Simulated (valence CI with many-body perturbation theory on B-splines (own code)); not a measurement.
## Fl49+: E2, M1 decay

Computed by relativistic CI+MBPT: five valence electrons over a frozen Dirac-Fock core [Kr] 4d10 4f14, a basis of 9 s, 9 p, 8 d, 6 f, 3 g, 1 h functions for each j, with the one-electron correlation potential Σ1 (screened to all orders), the two-electron term Σ2, the three-electron term Σ3, Breit, model QED; selected single and double excitations, second order for the rest (own B-spline code, finite nucleus).

The last digits are not significant, and no measured levels were compared; by estimate large intervals hold to a few tenths of a per cent, small ones and those within an open d or f shell to about a per cent. The list stops below the first excitations out of the core. The start configuration was taken from a lighter ion of the sequence.

Lines 1 to 6 of 6 in falling wavelength, among levels below 392.20 eV, chosen from the decays that carry over 1 % of a level's rate. Wavelengths and rates use the calculated energies. Electric multipoles are in the length gauge, E1 and E2 with the static RPA response of the core. Weak lines are less certain than strong ones. Lines between different terms over intervals too small for the method are left out, as are lines whose strength nearly cancels.

Levels are named by their leading jj configuration (3d3/2^4 stands for four electrons in 3d with j = 3/2), which in mixed levels can hold well under half, so a name can repeat and another be missing.

| λ vac (Å) | Upper | Lower | Type | A (s⁻¹) | Branch % |
| --- | --- | --- | --- | --- | --- |
| 41.57 | (5s^2 5p1/2 5p3/2^2) J=3/2 | (5s^2 5p1/2^2 5p3/2) J=3/2 | M1 | 2.10e+08 | 87.6 |
| 41.57 | (5s^2 5p1/2 5p3/2^2) J=3/2 | (5s^2 5p1/2^2 5p3/2) J=3/2 | E2 | 2.91e+07 | 12.1 |
| 40.97 | (5s^2 5p1/2 5p3/2^2) J=5/2 | (5s^2 5p1/2^2 5p3/2) J=3/2 | E2 | 1.05e+08 | 71.6 |
| 40.97 | (5s^2 5p1/2 5p3/2^2) J=5/2 | (5s^2 5p1/2^2 5p3/2) J=3/2 | M1 | 3.54e+07 | 24.2 |
| 40.13 | (5s^2 5p1/2 5p3/2^2) J=1/2 | (5s^2 5p1/2^2 5p3/2) J=3/2 | M1 | 1.13e+08 | 54.9 |
| 40.13 | (5s^2 5p1/2 5p3/2^2) J=1/2 | (5s^2 5p1/2^2 5p3/2) J=3/2 | E2 | 8.11e+07 | 39.3 |

Timing: the run behind this took 2.3 min on one thread of Intel Xeon Platinum 8259CL (Skylake/Cascade Lake). The host was shared with other jobs.
